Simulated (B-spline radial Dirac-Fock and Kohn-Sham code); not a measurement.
Bh⁸⁷⁺: scattering cross sections and density moments

System: the Bh⁸⁷⁺ ion, configuration 1s2 2s2 2p6 3s2 3p6 3d2 (predicted ground configuration).

Input file task.json (cfg lists n, l and occupation; rrms is the nuclear radius in fm):

```json
{"items": [{
  "Z": 107,
  "q": 87,
  "cfg": [[1, 0, 2], [2, 0, 2], [2, 1, 6], [3, 0, 2], [3, 1, 6], [3, 2, 2]],
  "A": 270,
  "rrms": 5.9733,
  "do": ["scatter"],
  "s": [0.0, 0.04, 0.05, 0.06, 0.08, 0.1, 0.12, 0.15, 0.18, 0.23, 0.28, 0.35, 0.43, 0.53, 0.66, 0.81, 1.0, 1.24, 1.53, 1.89, 2.34, 2.89, 3.57],
  "pz": [0, 0.1, 0.14, 0.2, 0.28, 0.4, 0.56, 0.79, 1.1, 1.6, 2.2, 3.1, 4.4, 6.2, 8.7, 12.0, 17.0, 24.0, 34.0, 49.0, 69.0],
  "hv_scatter": [2000, 10000, 17479.3, 20000, 30000, 50000, 100000, 200000]
}]}
```

Command: `python xray_run.py task.json out`

Calculated with a radial finite-basis atomic code, using Dirac-Fock densities.

* Sum of ⟨r⟩: 1.490 bohr
* Sum of ⟨r²⟩: 0.1669 bohr²
* Sum of ⟨1/r⟩: 753.41 per bohr
* Langevin diamagnetic susceptibility: -0.132 × 10⁻⁶ cm³/mol
* Lamb shielding (α²/3)Σ⟨1/r⟩: 13370 ppm

Coherent scattering is the Thomson cross section weighted by f₀², without anomalous dispersion; incoherent scattering is Klein-Nishina weighted by S. The Lamb formula is the non-relativistic shielding expression. Electron correlation is left out. A dash stands where the photon energy is too low for the impulse approximation behind that column.

| hν (keV) | coherent (b) | incoherent (b) | incoherent per electron (b) |
| --- | --- | --- | --- |
| 2 | 265.7 | – | – |
| 10 | 255.8 | – | – |
| 17.4793 | 236.8 | – | – |
| 20 | 228.9 | – | – |
| 30 | 194.3 | – | – |
| 50 | 131.5 | – | – |
| 100 | 59.92 | 4.895 | 0.245 |
| 200 | 22.51 | 5.677 | 0.284 |
